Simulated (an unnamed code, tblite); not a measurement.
Spin states of Co(CCH)(CO)4 (C6HCoO4), formally d⁸, each relaxed with PBE-D4/def2-SVP in the unnamed code. Electronic energies in the gas phase.

The xTB rows come from tblite. Correlated methods freeze 15 core orbitals; core or outer-core shells of Co are correlated, in sets that lack core-valence functions.

Singlet geometry (C3v within 0.1 Å):

```xyz
12

Co   -0.293   -0.379    0.225
C     0.757    0.979   -0.583
C     1.437    1.859   -1.107
H     2.036    2.633   -1.568
C    -1.278   -1.653    0.983
O    -1.917   -2.479    1.473
C     1.072   -0.446    1.400
O     1.974   -0.442    2.119
C    -0.099   -1.189   -1.372
O     0.059   -1.657   -2.414
C    -1.506    0.944    0.385
O    -2.241    1.830    0.458
```

Triplet geometry:

```xyz
12

Co   -0.054   -0.457   -0.025
C     0.095    1.442   -0.149
C     0.163    2.680   -0.200
H     0.236    3.758   -0.270
C    -0.037   -2.147   -0.761
O    -0.118   -3.233   -1.145
C    -0.102   -0.856    1.768
O    -0.154   -1.039    2.904
C     1.996   -0.305   -0.242
O     2.803   -0.039   -1.025
C    -1.903   -0.129   -0.286
O    -2.924    0.323   -0.567
```

Run but left out: HF/STO-3G, HF/def2-TZVP, MP2/def2-TZVP (triplet: ⟨S²⟩ 2.63 to 4.03, where a pure state has 2.00).

Only these spin states were relaxed.

```tsv
level	triplet − singlet (kJ/mol)	lowest of these	remarks
GFN1-xTB	258.4	singlet	–
GFN2-xTB	236.7	singlet	–
PBE-D4/def2-TZVP	168.7	singlet	–
BLYP-D4/def2-TZVP	148.2	singlet	–
r2SCAN-D4/def2-TZVP	141.1	singlet	–
PBE0-D4/def2-TZVP	114.9	singlet	–
ωB97X-V/def2-TZVP	118.9	singlet	–
RPA@PBE/def2-TZVP	146.8	singlet	test for broken spin undecided (singlet)
```

```json
{"state": "singlet", "donor atoms": "5", "mean metal–ligand distance (Å)": "1.816", "range (Å)": "1.78–1.90", "Mulliken spin on the metal (PBE0)": "0"}
{"state": "triplet", "donor atoms": "5", "mean metal–ligand distance (Å)": "1.910", "range (Å)": "1.84–2.07", "Mulliken spin on the metal (PBE0)": "1.67"}
```

⟨S²⟩ at PBE0-D4/def2-TZVP: singlet 0.00 (pure 0.00), triplet 2.06 (pure 2.00).

Change of the triplet − singlet gap on mixing in exact exchange, in kJ/mol: PBE to PBE0 (25 % exact exchange) -53.8.

The xTB methods have no term that favours high spin, so they put low spin too low.

Run times (inputs of 12 atoms; wall time), on AMD EPYC 7R13 plus one NVIDIA H100 GPU: r2SCAN-D4/def2-TZVP single point in the unnamed code (2 runs), 3 to 4.5 s each on one NVIDIA H100 GPU, with 2 threads; wB97X-V/def2-TZVP single point in the unnamed code (2 runs), 5.5 to 6 s each on one NVIDIA H100 GPU, with 2 threads; PBE-D4/def2-SVP relaxation in the unnamed code (2 runs), 13 to 62 s each on one NVIDIA H100 GPU, with 2 threads. The times give a sense of scale, and aren't a controlled comparison. The hosts and some GPUs were shared with other jobs. The unnamed code was a development build.
